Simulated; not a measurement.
Reactions of `C[SiH2][GeH2][OH]`.

Gas-phase electronic energies from the program, PBE0-D4/def2-TZVP geometries. CCSD(T)/CBS is the MP2 limit (def2-TZVPP, def2-QZVPP) plus CCSD(T) − MP2 in def2-TZVPP, frozen cores. This one scheme is used for every species. Functionals use def2-TZVPP. For Ge outer-core shells are correlated without core-valence functions, which leaves a few kJ/mol of doubt a bond. Scalar relativity is left out up to krypton. One conformer a species, not always the lowest.

| reaction | CCSD(T)/CBS(def2) (kJ/mol) |
| --- | --- |
| `C[SiH2][GeH2][OH]` + `N=CF` → `C[SiH2]/N=C/F` + `[OH][GeH3]` | -41 |
| `C[SiH2][GeH2][OH]` + `[CH3][AlH][Cl]` → `C[SiH2][Al]([CH3])[Cl]` + `[OH][GeH3]` | ? |
| `C[SiH2][GeH2][OH]` + `BS` → `BS[SiH2]C` + `[OH][GeH3]` | -42 |
| `C[SiH2][GeH2][OH]` + `C=C` → `C=[CH][GeH2][OH]` + `C[SiH3]` | 17 |
| `C[SiH2][GeH2][OH]` + `C=C=C` → `C=C=C[SiH2]C` + `[OH][GeH3]` | -3 |
| `C[SiH2][GeH2][OH]` + `N=C(N)O` → `CNC(=N)O` + `[OH][GeH2][SiH3]` | ? |
| `C[SiH2][GeH2][OH]` + `NCF` → `C[SiH2]C(N)F` + `[OH][GeH3]` | 37 |
| `C[SiH2][GeH2][OH]` + `CN[SiH3]` → `C[SiH2]N(C)[SiH3]` + `[OH][GeH3]` | ? |
| `C[SiH2][GeH2][OH]` + `N[SiH](O)O` → `[OH][GeH2][NH][SiH](O)O` + `C[SiH3]` | -31 |
| `C[SiH2][GeH2][OH]` + `O[SiH3]` → `[OH][GeH2][O][SiH3]` + `C[SiH3]` | -49 |

Problem. Fill in the missing values. (Best estimate.)

Solution. Computed: `C[SiH2][GeH2][OH]` + `[CH3][AlH][Cl]` → `C[SiH2][Al]([CH3])[Cl]` + `[OH][GeH3]`: +11.1 kJ/mol; `C[SiH2][GeH2][OH]` + `N=C(N)O` → `CNC(=N)O` + `[OH][GeH2][SiH3]`: +65.4 kJ/mol; `C[SiH2][GeH2][OH]` + `CN[SiH3]` → `C[SiH2]N(C)[SiH3]` + `[OH][GeH3]`: -47.0 kJ/mol.

Largest T1 diagnostic: 0.015, for `BS`.

Wall-clock times of runs on species here (5 to 16 atoms): PBE0-D4/def2-TZVPP single point (24 runs), 0.4 to 12 s each on 2 to 4 threads, plus one NVIDIA H100 GPU for 2 of the runs; PBE0-D4/def2-TZVP vibrational analysis (17 runs), 8 s to 5.6 min each on 2 to 4 threads, plus one NVIDIA H100 GPU for one of the runs. They ran on various AMD EPYC, Arm Neoverse and Intel Xeon processors (where recorded). Some hosts and some GPUs were shared, so the times are rough. The program was a development build.
